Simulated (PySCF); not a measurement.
C2H8GaN, charge +1, doublet, at a GFN2-xTB geometry (such geometries of metal compounds can be far from the true shape) (a state made from the parent by changing its charge; the spin is typed, not shown lowest).

Input for PySCF:
```python
from pyscf import gto, scf, dft, solvent

mol = gto.Mole()
mol.atom = '''
    Ga   -0.01391110    0.00450940   -0.01093122
    C    -1.57068558   -1.37225144   -0.08757970
    H    -1.14272089   -2.31811867   -0.42411623
    H    -2.30865723   -0.98063099   -0.78909875
    H    -1.96929368   -1.45787777    0.92477141
    C     0.18357825    1.82189369   -1.00239704
    H     1.07522965    1.74769598   -1.62731906
    H     0.30146578    2.59081843   -0.23693463
    H    -0.72272065    1.96327707   -1.59293133
    N     1.40033670   -0.45393066    1.10037226
    H     1.49685370   -0.21178544    2.08312928
    H     2.22137463   -0.99350885    0.83862183
'''
mol.basis = '6-31g'
mol.charge = 1
mol.spin = 1
mol.verbose = 3
mol.build()

mf = dft.UKS(mol)
mf.xc = 'pbe'
mf = mf.PCM()
mf.with_solvent.method = 'IEF-PCM'
mf.with_solvent.eps = 19.264
mf.with_solvent.vdw_scale = 1.4
mf.kernel()
```

**Question.** What does this run give for the Mulliken (on the basis functions themselves) charges in atom order, HOMO energy, <S^2>, number of basis functions, total energy?

**Answer.** 
```
Quantity                                                                                                                                                                       Result
------------------------------------------------------------------  -----------------------------------------------------------------------------------------------------------------
Mulliken (on the basis functions themselves) charges in atom order  Ga1 0.82, C2 -0.67, H3 0.24, H4 0.23, H5 0.24, C6 -0.67, H7 0.24, H8 0.24, H9 0.23, N10 -0.69, H11 0.40, H12 0.40
HOMO energy                                                                                                                                                                  -7.51 eV
<S^2>                                                                                                                                                                           0.753
number of basis functions                                                                                                                                                          70
total energy                                                                                                                                                            -2059.5879 Eh
```

These values belong to the state on which the SCF converged, which isn't shown to be the lowest.

**Question.** Roughly what does it cost on one core?

**Answer.** roughly 80 core-seconds.
